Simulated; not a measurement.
A nudged elastic band was laid between two geometries of C3H9B (13 atoms, charge 0, multiplicity 1).

All numbers below come from an electronic-structure code, RKS PBE-D4/6-31G.

```
movable images  : 9
climbing image  : yes
spring          : 5.0 eV/Å²
optimiser       : quadratic models (default)
start path      : IDPP
force threshold : 0.03 eV/Å
iteration limit : 60
end points      : relaxed
```

First end point:

```xyz
13
Properties=species:S:1:pos:R:3
C -0.952 1.238 0.812
B 0.523 0.727 0.647
C 0.976 -0.496 -0.234
C -0.105 -1.293 -0.989
H -1.018 2.271 0.408
H -1.209 1.343 1.885
H -1.724 0.624 0.318
H 1.398 1.333 1.237
H 1.568 -1.170 0.427
H 1.745 -0.114 -0.943
H -0.843 -1.727 -0.289
H 0.325 -2.125 -1.575
H -0.662 -0.646 -1.689
```

Last end point:

```xyz
13
Properties=species:S:1:pos:R:3
C 0.687 1.640 1.139
B -0.262 0.588 0.459
C 0.281 -0.592 -0.429
C -0.756 -1.529 -1.077
H 0.535 1.623 2.238
H 0.393 2.666 0.834
H 1.763 1.506 0.932
H -1.458 0.699 0.643
H 0.989 -1.174 0.207
H 0.950 -0.151 -1.203
H -1.383 -2.015 -0.309
H -0.284 -2.328 -1.678
H -1.435 -0.967 -1.742
```

Problem. What changes between the two ends?

Solution. No bond is made or broken. The dihedral H8–B2–C3–C4 goes from 180 to 2°.

Problem. Give the energies along the band, and the barrier.

Solution. The forces met the threshold. The highest image is number 4 of 0 to 10, 0.063 eV above the first end and 0.049 eV above the last; the last end lies 0.014 eV above the first. A vibrational analysis at the climbing image gives one clearly imaginary mode, 82i cm⁻¹: a first-order saddle point. Limits of this set-up: no polarisation functions.

```csv
image,path coordinate (Å),energy (eV),dihedral H8–B2–C3–C4 (°)
0,0.00,0.000,180
1,0.71,0.004,172
2,1.42,0.023,158
3,2.14,0.052,137
4,2.85,0.063,112
5,3.59,0.055,90
6,4.34,0.054,72
7,5.08,0.047,55
8,5.82,0.028,38
9,6.56,0.014,21
10,7.31,0.014,2
```

Problem. What is the geometry of the highest image?

Solution. 
```xyz
13
Properties=species:S:1:pos:R:3:forces:R:3
C -0.740 1.603 0.322 0.01 0.00 0.00
B 0.438 0.632 0.697 -0.01 -0.01 0.00
C 0.943 -0.496 -0.284 0.00 0.01 0.00
C -0.161 -1.579 -0.481 0.00 0.00 0.00
H -0.370 2.649 0.354 0.00 0.00 0.00
H -1.536 1.566 1.094 0.00 0.00 0.00
H -1.199 1.428 -0.667 0.00 0.00 0.00
H 0.944 0.760 1.794 0.00 0.00 0.00
H 1.876 -0.980 0.057 0.00 0.00 0.00
H 1.154 -0.043 -1.277 0.00 0.00 0.00
H -0.398 -2.091 0.469 0.00 0.00 0.00
H 0.165 -2.351 -1.200 0.00 0.00 0.00
H -1.096 -1.133 -0.863 0.00 0.00 0.00
```

Problem. What are the harmonic wavenumbers there?

Solution. 82i, 95, 200, 207, 373, 632, 742, 751, 873, 886, 960, 1011, 1052, 1079, 1207, 1255, 1291, 1336, 1408, 1457, 1463, 1471, 1504, 1510, 2519, 2942, 2948, 2978, 3014, 3022, 3057, 3058, 3066 cm⁻¹.

The run took 2.7 min on 1 thread of Arm Neoverse V2, on a shared host, peak memory 0.11 GiB.
